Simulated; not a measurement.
Values are calculated unless marked as measured or tabulated.
Lv, 116 electrons, occupied as [Rn] 5f14 6d9 7s2 7p4 6f1 (a chosen configuration; the ground configuration is not known). Level of theory: scalar-relativistic Kohn-Sham, PBEsol, spin-polarised, spherical densities, point nucleus; open shells are filled with parallel spins first (spin-orbit coupling, left out, can overturn this in heavy ions) (a radial shooting solver on a logarithmic mesh with Libxc functionals).

Local quantities along the radius. ELF = 1/(1 + alpha^2) is the electron localisation function; alpha = (tau - tau_W)/tau_unif compares the Pauli kinetic energy density with that of the uniform gas (summed over spins). tau is taken from the large components.

```
   r/bohr * ELF (the largest magnitude, 1, reaches the edge; | marks zero)
0.0007524 |                                                      *
 0.001096 |                                                      *
 0.001583 |                                                      *
 0.002288 |                                                      *
 0.003305 |                                                      *
 0.004814 |                                                    *
 0.006956 |                                          *
  0.01005 |                      *
  0.01452 |                   *
  0.02115 |                                    *
  0.03056 |                                        *
  0.04415 |                       *
  0.06379 |                        *
   0.0929 |                                     *
   0.1342 |                   *
   0.1939 |                                  *
   0.2802 |                           *
   0.4081 |                         *
   0.5897 |                                *
    0.852 |                        *
    1.231 |                             *
    1.793 |                        *
     2.59 |                             *
    3.743 |                         *
    5.407 |*
    7.876 *
    11.38 |*
    16.44 | *
    23.75 *
     34.6 *
```

On this mesh the ELF has minima near r = 0.012, 0.053, 0.13, 0.34, 0.85, 1.8 bohr, which separate the shells, and maxima near 0.025 (0.75), 0.093 (0.69), 0.23 (0.69), 0.49 (0.64), 1.2 (0.54), 3.1 (0.57).

Self-consistent cycle (total energy in hartree, residual of the potential): 1: -51898.55114, 2e+01; 2: -51900.23610, 1e+01; 3: -51895.14137, 2e+00; 4: -51894.06732, 2e-01; 5: -51894.06207, 2e-02; 6: -51894.07308, 2e-03; 7: -51894.07354, 3e-04; 8: -51894.07364, 2e-04; 9: -51894.07358, 1e-04; 10: -51894.07361, 7e-05; 11: -51894.07362, 2e-05; 12: -51894.07362, 8e-06; 13: -51894.07362, 5e-06; 14: -51894.07362, 3e-06; 15: -51894.07362, 1e-06; 16: -51894.07362, 4e-07; 17: -51894.07362, 3e-07; 18: -51894.07362, 4e-08; 19: -51894.07362, 1e-08.

The run behind this took 0.75 s (wall time) on one thread (processor not recorded).
